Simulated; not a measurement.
System: C3H8S, charge 0, multiplicity 1. 
Structure (B3LYP-D3(BJ)/def2-TZVP minimum search):
SMILES: C(S)CC
```xyz
12

C     -2.4057     0.1959    -0.1095
C     -0.9818     0.3628     0.4177
C      0.0462    -0.3022    -0.4884
S      1.7678    -0.2020     0.1171
H     -2.6783    -0.8597    -0.1806
H     -3.1274     0.6822     0.5488
H     -2.5142     0.6342    -1.1043
H     -0.7434     1.4264     0.5089
H     -0.8972    -0.0589     1.4217
H     -0.0003     0.1052    -1.4992
H     -0.1489    -1.3738    -0.5657
H      1.8724     1.1370     0.0777
```

Basis-set convergence of Hartree-Fock and CCSD correlation energies (hartree) with the program. Correlated levels leave the core frozen unless marked. No spin-orbit coupling. No relativistic terms.

| basis | functions | E(HF) | E(corr, CCSD) |
|---|---|---|---|
| aug-cc-pV(D+d)Z | 173 | -515.81384 | -0.66275 |
| aug-cc-pV(T+d)Z | 377 | [?] | [?] |

**Question.** Some entries are withheld; supply them.

**Answer.** 
- aug-cc-pV(T+d)Z, E(HF): -515.85676
- aug-cc-pV(T+d)Z, E(corr, CCSD): -0.77820
